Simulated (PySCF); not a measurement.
PySCF was given this input:
```python
from pyscf import gto, scf

mol = gto.Mole()
mol.atom = '''
    Si    0.06685327   -0.42675674    0.00274181
    O    -0.16591088    1.05908930   -0.00680439
    H    -0.98465592   -1.43401683   -0.00031696
    H     1.37599714   -1.06410322    0.01636676
'''
mol.basis = 'def2-svpd'
mol.verbose = 4
mol.build()

mf = scf.RHF(mol)
mf = mf.density_fit(auxbasis='def2-universal-jkfit')
mf.kernel()
```

What does this run give for the Mulliken (on the basis functions themselves) charges in atom order, nuclear repulsion energy, number of basis functions, HOMO-LUMO gap, HOMO energy, dipole moment?


The Mulliken (on the basis functions themselves) charges in atom order comes out as Si1 1.20, O2 -1.01, H3 -0.10, H4 -0.10 and the nuclear repulsion energy is 53.0306 Eh. The number of basis functions comes out as 63 and the HOMO-LUMO gap is 13.15 eV. The HOMO energy is -12.18 eV and the dipole moment is 4.45 D.
